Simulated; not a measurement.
Problem. Neutral moscovium, [Rn] 5f14 6d10 7s2 7p3. Calculated with a radial shooting solver on a logarithmic mesh with Libxc functionals: non-relativistic Kohn-Sham, exchange-only PBE, spin-polarised, spherical densities, point nucleus. Every spin shell is full or empty, so the densities are truly spherical. Functionals are evaluated on that one density, not self-consistently. Rank these orbital-free kinetic functionals by their error against the exact value of the orbitals, and give that value: Thomas-Fermi, von Weizsacker, TF + vW, TF + vW/9, TF + vW/5, LC94, APBEK, revAPBEK, Perdew 92, Thakkar, Pearson, LKT, PG1, DePristo-Kress, Ernzerhof.

Solution. Exact: 43581.9 hartree. From best to worst, with 100 (|E| - |E exact|)/|E exact| (equal figures are ties): LC94 +0.04, APBEK +0.05, revAPBEK +0.16, DePristo-Kress -0.21, Ernzerhof -0.45, Perdew 92 -0.62, TF + vW/9 -0.62, Pearson -0.74, Thakkar -0.87, TF + vW/5 +2.16, Thomas-Fermi -4.10, PG1 +10.79, LKT +13.89, TF + vW +27.22, von Weizsacker -68.68.

Timing: the calculation behind this took 0.34 s of wall time on one thread (processor not recorded).
